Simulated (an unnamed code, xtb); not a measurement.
One start, two levels: Cl3H5Si3, drawn as Cl[SiH2][SiH](Cl)[SiH2]Cl.

```xyz
11

Cl    -2.6945     0.2486     0.2795
Si    -0.6221     0.4500     0.4927
Si     0.2512    -1.4953     1.1502
Si     0.2747     1.0233    -1.4685
Cl     2.3271    -1.2949     1.3299
Cl    -0.5381     2.8473    -2.0964
H     -0.3247     1.4870     1.4916
H     -0.0578    -2.5278     0.1501
H     -0.3232    -1.8761     2.4490
H      1.7311     1.1565    -1.3164
H     -0.0239    -0.0187    -2.4618
```
Charge 0, spin multiplicity 1.

With GFN2-xTB (xtb 6.7.1) the first stationary point (very flat minimum (lowest mode 13 cm⁻¹; its symmetry is not resolved)) lies 9.86 kcal/mol below the start; the intended bonds are there; point group C1.

Task: What does PBE0/def2-TZVP, restricted as run in the unnamed code give from the same start?

Result: The same connectivity: the first stationary point (minimum) lies 5.04 kcal/mol below the start; the intended bonds are there; point group C1.
Bonds (Å): Cl1–Si2 2.069, Si2–Si3 2.345, Si2–Si4 2.346, Si2–H7 1.487, Si3–Cl5 2.065, Si3–H8 1.484, Si3–H9 1.484, Si4–Cl6 2.058, Si4–H10 1.484, Si4–H11 1.484; angles (°): Cl1–Si2–Si3 107.4, Cl1–Si2–Si4 109.0, Cl1–Si2–H7 108.1, Si3–Si2–Si4 112.2, Si3–Si2–H7 110.0, Si4–Si2–H7 110.1, Si2–Si3–Cl5 107.5, Si2–Si3–H8 111.1, Si2–Si3–H9 111.8, Cl5–Si3–H8 108.2, Cl5–Si3–H9 108.4, H8–Si3–H9 109.6, Si2–Si4–Cl6 109.2, Si2–Si4–H10 110.5 (the first ones only). PBE0: Another start of this set ends 5.53 kcal/mol lower at this level ([SiH3][SiH2][Si](Cl)(Cl)Cl; Cs). Bonds are judged by distance (1.2 times the sum of covalent radii, 1.32 for bridging hydrogen, 1.5 where pieces are held stiffly; atoms across a flat four-ring of two O, N, S or halogen bridges, and doubly bridged s-block atoms, are not joined).
